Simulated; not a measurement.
Reactions of CH8O2Si2, SMILES `C[Si](O)(O)[SiH3]`.

Computed with an electronic-structure code on PBE0-D4/def2-TZVP structures; ΔE is electronic, products minus reactants. CCSD(T)/CBS is the MP2 limit (def2-TZVPP, def2-QZVPP) plus CCSD(T) − MP2 in def2-TZVPP, frozen cores. This one scheme is used for every species. Open shells (•) are unrestricted, without spin–orbit coupling. One conformer a species, not always the lowest.

Question: Order these by ΔE at CCSD(T)/CBS, lowest first. (Estimate.)
A. `C[Si](O)(O)[SiH3]` → `[OH]`• + `C[Si](O)[SiH3]`•
B. `C[Si](O)(O)[SiH3]` + HCl → `C[Si](O)([SiH3])Cl` + H₂O
C. `C[Si](O)(O)[SiH3]` → `O[SiH2]C(O)[SiH3]`
D. `C[Si](O)(O)[SiH3]` + H₂ → `C[SiH](O)[SiH3]` + H₂O
E. `C[Si](O)(O)[SiH3]` + CH₄ → `C[Si](C)(O)[SiH3]` + H₂O
F. `C[Si](O)(O)[SiH3]` + H₂O → `C[Si](O)(O)O` + SiH₄
G. `C[Si](O)(O)[SiH3]` + H–F → `C[Si](O)(O)F` + SiH₄
H. `C[Si](O)(O)[SiH3]` + NH₃ → `C[Si](N)(O)[SiH3]` + H₂O

Answer: G (-176.7 kJ/mol), F (-129.4 kJ/mol), B (-6.2 kJ/mol), H (+45.6 kJ/mol), D (+92.5 kJ/mol), E (+111.2 kJ/mol), C (+230.9 kJ/mol), A (+562.7 kJ/mol).

Largest T1 diagnostic: 0.014, for `C[Si](O)[SiH3]`•.

Wall-clock times of runs on species here: MP2/def2-QZVPP single point (8 runs), 5.5 to 40 s each. They ran on 2 to 4 threads of various AMD EPYC, Arm Neoverse and Intel Xeon processors (where recorded), plus one NVIDIA H100 GPU for 2 of the runs. Some shared hosts and GPUs; development build.
